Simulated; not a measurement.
Results of a calculation; reference values are marked as such.
Q: Es2+, 97 electrons, occupied as [Rn] 5f10.5 7p0.5 (fractional occupations, a model configuration). Code: a radial shooting solver on a logarithmic mesh with Libxc functionals. Model: scalar-relativistic Kohn-Sham, r2SCAN, spin-polarised, spherical densities, finite nucleus; open shells are filled with parallel spins first (spin-orbit coupling, left out, can overturn this in heavy ions); meta-GGA in the generalised Kohn-Sham scheme; Fermi nuclear charge, rms radius 5.85 fm (estimated from 0.836 A^(1/3) + 0.57 fm). Some entries of the table are withheld. Estimate them.

orbital,occ.,eigenvalue (eV),r(max) (bohr),<r^2> (bohr^2)
1s up,1,-139154.7,0.007063,0.0002114
1s down,1,-139154.7,0.007063,0.0002114
2s up,1,-26833.36,0.04295,0.003124
2s down,1,-26833.36,0.04295,0.003124
2p up,3,-21670.33,0.03756,0.002917
2p down,3,-21670.32,0.03756,0.002917
3s up,1,-6960.935,0.1222,0.02003
3s down,1,-6960.234,0.1222,0.02003
3p up,3,-5547.627,0.1268,0.02218
3p down,3,-5546.878,0.1268,0.02217
3d up,5,-4453.767,0.1042,0.01862
3d down,5,-4453.194,0.1042,0.01862
4s up,1,-1869.047,0.2712,0.09095
4s down,1,-1868.729,0.2712,0.09098
4p up,3,-1407.453,0.2933,0.1083
4p down,3,-1407.265,0.2933,0.1083
4d up,5,-988.6548,0.2958,0.1173
4d down,5,-988.4084,0.2959,0.1173
4f up,7,-563.2227,0.2540,0.1118
4f down,7,-562.6562,0.2541,0.1117
5s up,1,-443.2036,0.5548,0.3763
5s down,1,-441.3250,0.5541,0.3749
5p up,3,-296.9029,0.6198,0.4835
5p down,3,-294.3097,0.6187,0.4815
5d up,5,-154.1748,0.6909,0.6529
5d down,5,-151.1125,0.6894,0.6517
6s up,1,-78.4272,1.163,1.804
6s down,1,-76.1376,1.168,1.839
6p up,3,-43.5409,1.406,2.826
6p down,3,-42.1129,1.417,2.894
5f up,7,-24.0225,0.8422,1.486
5f down,3.5,-21.2070,0.8434,1.564
7s up,0,-16.7306,2.913,11.98
7s down,0,-15.5772,2.902,11.66
6d up,0,-14.9370,2.013,7.536
6d down,0,-14.0031,2.022,7.423
7p up,0.5,-11.2591,3.871,20.21
6f up,0,-4.6665,(1),45.86

A: 
(1) 6f up r(max) (bohr): 5.494

Time and hardware: the calculation behind this took 0.44 s (wall time) on one thread (processor not recorded).
